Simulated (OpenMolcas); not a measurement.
A run on Rn3+.

| Property | Result |
| --- | --- |
| Program | OpenMolcas |
| Method | RASSCF |
| Basis | ANO-RCC-VDZP [7s6p4d2f1g] |
| Scalar Hamiltonian | DKH4, point nucleus |
| Active space | 5 electrons in 9 orbitals (RAS2 6s 6p; RAS3 6d, at most 2 electrons) |
| State averaging | 2S+1 = 4 odd, 1 root; 2S+1 = 2 odd, 8 roots; 2S+1 = 4 even, 3 roots; 2S+1 = 2 even, 9 roots |
| Spin-orbit coupling | state interaction with AMFI integrals over the reference wave functions, term energies averaged over their components |

68 basis functions. Blocks (2S+1, parity, CSFs, roots kept): 4, odd, 186, 1; 2, odd, 381, 8; 4, even, 198, 3; 2, even, 354, 9.

**Question.** How long do the RASSCF and RASSI steps take on 1 thread of Arm Neoverse V1 (shared host)?

**Answer.** About 28 s of wall time, without the integral step.
